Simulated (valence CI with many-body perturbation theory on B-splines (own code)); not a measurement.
Values are calculated unless marked as measured or tabulated.
Level structure of Fl LXXXI

Method: valence CI with perturbative core correlation (CI+MBPT): six valence electrons over a frozen Dirac-Fock core [Ar] 3d10, radial functions for each j: 9 s, 9 p, 8 d, 6 f, 3 g, 1 h, with the one-electron correlation potential Σ1, the two-electron term Σ2, the three-electron term Σ3, Breit, model QED; selected CI, second order for the rest, scaled by the run's own slope (own B-spline code, finite nucleus).

No measured spectrum was set against this ion. As an estimate, large intervals hold to a few tenths of a per cent, small ones and those within an open d or f shell to about a per cent. Among the levels kept, up to 720 cm⁻¹ of a level comes from second order outside the variational space, and about a tenth of that is noise between levels of different J, which matters for small intervals. The start configuration was taken from a lighter ion of the sequence.

Levels 1 to 37 of 37, with energies above the lowest level, (4s^2 4p1/2^2 4p3/2^2) J=2. "Leading %" is the weight of the configuration and term that name the level; weights of strongly mixed levels are sums over their largest components and can fall short, and the name can then belong to a minority configuration. In the jj column 3d3/2^4 stands for four electrons in 3d with j = 3/2.

| No. | Configuration | Term | J | E (Ry) | Leading % | g | Leading jj |
| --- | --- | --- | --- | --- | --- | --- | --- |
| 1 | 4s2.4p4 | 3P | 2 | 0.000 | 67 | 1.321 | 4s^2 4p1/2^2 4p3/2^2 (100 %) |
| 2 | 4s2.4p4 | 1S | 0 | 1.205 | 66 |  | 4s^2 4p1/2^2 4p3/2^2 (100 %) |
| 3 | 4s2.4p3.4d | 3D° | 2 | 22.570 | 33 | 1.044 | 4s^2 4p1/2^2 4p3/2 4d3/2 (100 %) |
| 4 | 4s2.4p3.4d | 3P° | 0 | 22.994 | 65 |  | 4s^2 4p1/2^2 4p3/2 4d3/2 (100 %) |
| 5 | 4s2.4p3.4d | 3D° | 1 | 23.128 | 36 | 1.071 | 4s^2 4p1/2^2 4p3/2 4d3/2 (100 %) |
| 6 | 4s2.4p3.4d | 3F° | 3 | 23.144 | 27 | 1.062 | 4s^2 4p1/2^2 4p3/2 4d3/2 (100 %) |
| 7 | 4s2.4p3.4d | 3F° | 4 | 36.253 | 52 | 1.239 | 4s^2 4p1/2^2 4p3/2 4d5/2 (100 %) |
| 8 | 4s2.4p3.4d | 3D° | 2 | 36.955 | 34 | 1.210 | 4s^2 4p1/2^2 4p3/2 4d5/2 (100 %) |
| 9 | 4s2.4p3.4d | 3D° | 3 | 38.255 | 47 | 1.216 | 4s^2 4p1/2^2 4p3/2 4d5/2 (99 %) |
| 10 | 4s2.4p3.4d | 3D° | 1 | 38.807 | 31 | 1.069 | 4s^2 4p1/2^2 4p3/2 4d5/2 (100 %) |
| 11 | 4s2.4p2.4d2 | 3F | 2 | 45.594 | 41 | 0.773 | 4s^2 4p1/2^2 4d3/2^2 (100 %) |
| 12 | 4s2.4p2.4d2 | 3P | 0 | 46.898 | 59 |  | 4s^2 4p1/2^2 4d3/2^2 (100 %) |
| 13 | 4s2.4p2.4d2 | 3F | 3 | 59.691 | 30 | 1.061 | 4s^2 4p1/2^2 4d3/2 4d5/2 (88 %) |
| 14 | 4s2.4p2.4d2 | 1G | 4 | 59.876 | 19 | 1.031 | 4s^2 4p1/2^2 4d3/2 4d5/2 (74 %) |
| 15 | 4s2.4p2.4d2 | 3F | 2 | 60.276 | 21 | 1.125 | 4s^2 4p1/2^2 4d3/2 4d5/2 (91 %) |
| 16 | 4s2.4p2.4d2 | 3P | 1 | 60.704 | 38 | 1.493 | 4s^2 4p1/2^2 4d3/2 4d5/2 (100 %) |
| 17 | 4s2.4p3.4f | 3F | 3 | 61.690 | 29 | 0.984 | 4s^2 4p1/2^2 4p3/2 4f5/2 (88 %) |
| 18 | 4s2.4p3.4f | 3F | 2 | 62.079 | 36 | 0.920 | 4s^2 4p1/2^2 4p3/2 4f5/2 (91 %) |
| 19 | 4s2.4p3.4f | 3D | 1 | 62.302 | 60 | 0.482 | 4s^2 4p1/2^2 4p3/2 4f5/2 (100 %) |
| 20 | 4s2.4p3.4f | 3G | 4 | 62.964 | 22 | 1.052 | 4s^2 4p1/2^2 4p3/2 4f5/2 (72 %) |
| 21 | 4s2.4p3.4f | 3G | 5 | 66.358 | 52 | 1.189 | 4s^2 4p1/2^2 4p3/2 4f7/2 (100 %) |
| 22 | 4s2.4p3.4f | 3F | 3 | 66.401 | 33 | 1.138 | 4s^2 4p1/2^2 4p3/2 4f7/2 (99 %) |
| 23 | 4s2.4p3.4f | 3F | 4 | 66.546 | 47 | 1.154 | 4s^2 4p1/2^2 4p3/2 4f7/2 (94 %) |
| 24 | 4s2.4p3.4f | 1D | 2 | 67.461 | 29 | 1.037 | 4s^2 4p1/2^2 4p3/2 4f7/2 (98 %) |
| 25 | 4s2.4p2.4d2 | 3F | 4 | 74.893 | 33 | 1.178 | 4s^2 4p1/2^2 4d5/2^2 (97 %) |
| 26 | 4s2.4p2.4d2 | 3P | 2 | 75.243 | 23 | 1.187 | 4s^2 4p1/2^2 4d5/2^2 (98 %) |
| 27 | 4s2.4p2.4d2 | 3P | 0 | 76.409 | 62 |  | 4s^2 4p1/2^2 4d5/2^2 (99 %) |
| 28 | 4s2.4p4 | 3P | 1 | 76.910 | 100 | 1.488 | 4s^2 4p1/2 4p3/2^3 (100 %) |
| 29 | 4s2.4p4 | 1D | 2 | 77.443 | 67 | 1.147 | 4s^2 4p1/2 4p3/2^3 (99 %) |
| 30 | 4s2.4p2.4d.4f | 3H° | 4 | 83.691 | 42 | 0.821 | 4s^2 4p1/2^2 4d3/2 4f5/2 (100 %) |
| 31 | 4s2.4p2.4d.4f | 3F° | 2 | 84.198 | 38 | 0.823 | 4s^2 4p1/2^2 4d3/2 4f5/2 (100 %) |
| 32 | 4s2.4p2.4d.4f | 3G° | 3 | 85.179 | 40 | 0.816 | 4s^2 4p1/2^2 4d3/2 4f5/2 (99 %) |
| 33 | 4s2.4p2.4d.4f | 3D° | 1 | 85.987 | 36 | 0.877 | 4s^2 4p1/2^2 4d3/2 4f5/2 (99 %) |
| 34 | 4s2.4p2.4d.4f | 3G° | 4 | 88.993 | 24 | 1.058 | 4s^2 4p1/2^2 4d3/2 4f7/2 (99 %) |
| 35 | 4s2.4p2.4d.4f | 3F° | 3 | 89.417 | 25 | 1.136 | 4s^2 4p1/2^2 4d3/2 4f7/2 (99 %) |
| 36 | 4s2.4p2.4d.4f | 3H° | 5 | 89.672 | 28 | 1.028 | 4s^2 4p1/2^2 4d3/2 4f7/2 (98 %) |
| 37 | 4s2.4p2.4d.4f | 3P° | 2 | 89.938 | 25 | 1.301 | 4s^2 4p1/2^2 4d3/2 4f7/2 (100 %) |

The ionisation energy to 4s2.4p3 2P°_3/2 of the next ion comes out as 6816.8 eV. All 37 levels together are meant to be complete up to 93.260 Ry.

The calculation behind this took 11 min of wall time on one thread of Intel Xeon at 2.3 GHz. The host was shared with other jobs, which can slow a run.
